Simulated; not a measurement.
Results of a calculation; reference values are marked as such.
Problem. Ionisation of No, [Rn] 5f14 7s2, to No+, [Rn] 5f14 7s1, under several functionals. Dirac Kohn-Sham, spin-unpolarised, spherical densities, finite nucleus; a radial shooting solver on a logarithmic mesh with Libxc functionals. The NIST Atomic Spectra Database gives 6.626 eV (measured). Rank these functionals by the error of their Delta-SCF ionisation energy: LDA (Slater exchange, VWN5 correlation); LDA (Slater exchange, Perdew-Wang correlation); Wu-Cohen GGA; PBEsol.

Solution. From best to worst: Wu-Cohen GGA 6.890 eV (+0.264); PBEsol 6.912 eV (+0.286); LDA (Slater exchange, VWN5 correlation) 7.164 eV (+0.538); LDA (Slater exchange, Perdew-Wang correlation) 7.166 eV (+0.539). Spin polarisation and multiplet splitting are left out, so open shells lie too high by an amount that depends on their filling.

Beside tabulated values, note that spin-unpolarised runs miss the spin-polarisation part of the exchange energy of open shells.

Cost: 8 timed runs behind this took 0.25 to 0.29 s of wall time each (median 0.28 s), on one thread (processor not recorded).
